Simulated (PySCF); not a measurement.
SiH3F, SMILES F[SiH3]. Heavy atoms are numbered as in [SiH3:1][F:2]. Hydrogens are named by the atom that carries them.

The structure is a stationary point at r2SCAN-D4/def2-TZVP.

Computed with CAM-B3LYP/def2-TZVPD (PySCF).

Mulliken values depend strongly on the basis, most of all with diffuse functions as here. ESP charges are fitted to the potential on shells at 1.4 to 2.0 van der Waals radii. Atomic charges (e), one atom of each kind:

```csv
atom,IAO,meta-Löwdin,ESP fit,Mulliken
Si1 (SiH3),1.01,0.87,?,0.47
F2,-0.55,-0.51,?,-0.25
H on Si1,-0.15,-0.12,?,-0.07
```

**Question.** What belongs in the gaps? (An estimate is asked for; the answer gives what the named calculation found.)

**Answer.** 
- Si1 (SiH3), ESP fit: 0.50
- F2, ESP fit: -0.26
- H on Si1, ESP fit: -0.08
